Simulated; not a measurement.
Reactions of Cl₂H₄O₂Si₂ (`O[Si](O)(Cl)[SiH2]Cl`).

Isolated molecules relaxed with PBE0-D4/def2-TZVP; ΔE leaves out vibrations. CCSD(T)/CBS adds triple-zeta CCSD(T) − MP2 to the extrapolated MP2 energy (def2 sets, frozen cores). This one scheme is used for every species. For Ge outer-core shells are correlated without core-valence functions, which leaves a few kJ/mol of doubt a bond. Scalar relativity is left out up to krypton. One conformer a species, not always the lowest.

**Question.** Order these by ΔE at CCSD(T)/CBS, lowest first. (An estimate is asked.)
A. `O[Si](O)(Cl)[SiH2]Cl` → `O[Si](O)(Cl)Cl` + `[SiH2]`
B. `O[Si](O)(Cl)[SiH2]Cl` → `O[Si]O` + `Cl[SiH2]Cl`
C. `O[Si](O)(Cl)[SiH2]Cl` → `O[Si@@H](Cl)[Si@@H](O)Cl`
D. `O[Si](O)(Cl)[SiH2]Cl` + `C[SiH2]Cl` → `O[Si](O)(Cl)C[SiH2]Cl` + `[SiH3]Cl`
E. `O[Si](O)(Cl)[SiH2]Cl` + HCl → `O[Si](O)(Cl)Cl` + `[SiH3]Cl`
F. `O[Si](O)(Cl)[SiH2]Cl` + `[Cl][GeH3]` → `O[Si](O)(Cl)[GeH2][Cl]` + `[SiH3]Cl`
G. `O[Si](O)(Cl)[SiH2]Cl` + H₂ → `O[SiH](O)[SiH2]Cl` + HCl
H. `O[Si](O)(Cl)[SiH2]Cl` → `O[Si](Cl)(Cl)O[SiH3]`

**Answer.** H (-119.6 kJ/mol), E (-105.7 kJ/mol), D (-31.7 kJ/mol), F (-19.5 kJ/mol), C (+17.1 kJ/mol), G (+101.0 kJ/mol), B (+138.4 kJ/mol), A (+222.4 kJ/mol).

Largest T1 diagnostic: 0.015, for `O[Si]O`.

Wall times of runs on species here (2 to 13 atoms): PBE0-D4/def2-TZVP vibrational analysis (9 runs), 0.15 to 83 s each on 2 to 4 threads; PBE0-D4/def2-TZVP relaxation (15 runs), 0.15 to 68 s each on 2 to 4 threads, plus one NVIDIA H100 GPU for 6 of the runs. They ran on AMD EPYC 7R13 or Arm Neoverse V2 (where recorded). Some hosts and some GPUs were shared, so the times are rough. The program was a development build.
